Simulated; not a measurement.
The input:
Input:
```yaml
crystal:
  periodic: [false, false, false]
  atoms:
    - {symbol: F, position_ang: [-1.52670840, -0.94712670, 0.67178794]}
    - {symbol: B, position_ang: [-0.97967904, -0.05670706, -0.04923512]}
    - {symbol: F, position_ang: [-1.55074709, 0.76899342, -0.82644972]}
    - {symbol: B, position_ang: [0.97967904, 0.05670706, 0.04923512]}
    - {symbol: F, position_ang: [1.62568913, -0.73110385, -0.70838448]}
    - {symbol: F, position_ang: [1.45176636, 0.90923713, 0.86304626]}
basis:
  gaussian:
    orbitals: STO-3G
hamiltonian:
  xc: {name: wB97M-V}
total_charge: 1
magnetization: {spin_polarized: true, initial_magnetization: 1}
```

Problem. Estimate the total energy that WB97M-V/STO-3G returns for this input.

Solution. -12044.4023 eV

Problem. Give the <S^2> at the level WB97M-V/STO-3G.

Solution. 0.752

Problem. What number of basis functions does WB97M-V/STO-3G give?

Solution. 30
